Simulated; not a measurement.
Reactions of CH6FGaSi (`[CH3][Ga]([F])[SiH3]`).

Calculated with an electronic-structure code (gas phase, PBE0-D4/def2-TZVP geometries, no zero-point term in ΔE). CCSD(T)/CBS is the MP2 limit (def2-TZVPP, def2-QZVPP) plus CCSD(T) − MP2 in def2-TZVPP, frozen cores. This one scheme is used for every species. For Ga, Se outer-core shells are correlated without core-valence functions, which leaves a few kJ/mol of doubt a bond. Scalar relativity is left out up to krypton. Each species was taken in one conformer, which may not be the lowest.

Q: Order these by ΔE at CCSD(T)/CBS, lowest first. (Best estimate.)
A. `[CH3][Ga]([F])[SiH3]` + `BC` → `B[CH2][Ga]([CH3])[F]` + SiH₄
B. `[CH3][Ga]([F])[SiH3]` + CH₃SH → `C[S][Ga]([CH3])[F]` + SiH₄
C. `[CH3][Ga]([F])[SiH3]` + `ClCCl` → `[SiH3]C(Cl)Cl` + `[CH3][GaH][F]`
D. `[CH3][Ga]([F])[SiH3]` + `[SiH3]C#CS` → `[SiH3]C#CS[SiH3]` + `[CH3][GaH][F]`
E. `[CH3][Ga]([F])[SiH3]` + `C[SeH]` → `[CH3][Ga]([F])[SeH]` + `C[SiH3]`
F. `[CH3][Ga]([F])[SiH3]` + `CC(O)(F)C=N` → `N=[CH][Ga]([F])[SiH3]` + `CC(C)(O)F`

A: E (-139.9 kJ/mol), B (-71.7 kJ/mol), D (-40.0 kJ/mol), A (-13.3 kJ/mol), F (+21.9 kJ/mol), C (+30.1 kJ/mol).

Largest T1 diagnostic: 0.015, for `N=[CH][Ga]([F])[SiH3]`.

Wall times of runs on species here: PBE0-D4/def2-TZVP vibrational analysis (13 runs), 7.5 s to 2.4 min each. They ran on 2 to 4 threads of various AMD EPYC, Arm Neoverse and Intel Xeon processors (where recorded), plus one NVIDIA H100 GPU for one of the runs. Some shared hosts and GPUs; development build.
